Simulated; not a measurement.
Frontier orbitals of CH₆HfO₃Se (`C[Se][Hf]([OH])([OH])[OH]`).

The species carries charge 0 and has multiplicity 1. Correlated methods include outer-core shells of Hf, Se, which these sets cover unevenly. Scalar relativity is left out up to krypton. Hf takes the def2 core potential. Geometry: relaxed with PBE0-D4/def2-TZVP. It is one conformer, not always the lowest. Basis def2-TZVPP.

| functional | HOMO (eV) | LUMO (eV) |
| --- | --- | --- |
| revPBE | -4.93 | -1.03 |

Question: Give HOMO and LUMO (eV) with LDA (SPW92), PBE, BLYP, r2SCAN, B97M-V, PBE0, B3LYP, r2SCANh, r2SCAN0, HSE06 (plane-wave form), BHLYP, CAM-B3LYP, LC-ωPBE, ωB97X-V, ωB97M-V. (Best estimate.)

Answer: the program gave:
| functional | HOMO | LUMO |
| --- | --- | --- |
| LDA (SPW92) | -5.14 | -1.38 |
| PBE | -4.99 | -1.14 |
| BLYP | -4.82 | -1.02 |
| r2SCAN | -5.24 | -0.92 |
| B97M-V | -5.29 | -0.95 |
| PBE0 | -6.11 | -0.29 |
| B3LYP | -5.87 | -0.52 |
| r2SCANh | -5.65 | -0.61 |
| r2SCAN0 | -6.27 | -0.15 |
| HSE06 (plane-wave form) | -5.71 | -0.66 |
| BHLYP | -7.07 | 0.39 |
| CAM-B3LYP | -7.34 | 0.53 |
| LC-ωPBE | -8.67 | 1.67 |
| ωB97X-V | -8.34 | 1.48 |
| ωB97M-V | -8.22 | 1.02 |

B3LYP here is the variant with VWN-RPA as its local correlation; programs differ in this. LC-ωPBE has ω = 0.4 bohr⁻¹. Positive LUMOs are unbound and depend on the basis.

Wall times of runs on this molecule (12 atoms): LC-wPBE/def2-TZVPP single point, 7.5 s; PBE0-D4/def2-TZVPP single point, 11 s; B97M-V/def2-TZVPP single point, 12 s; wB97M-V/def2-TZVPP single point, 16 s; PBE0-D4/def2-TZVP relaxation, 51 s; PBE0-D4/def2-TZVP vibrational analysis, 1.9 min. They ran on one NVIDIA H100 GPU, with 2 threads of AMD EPYC 7R13. The hosts and some GPUs were shared, so the times are rough. The program was a development build.
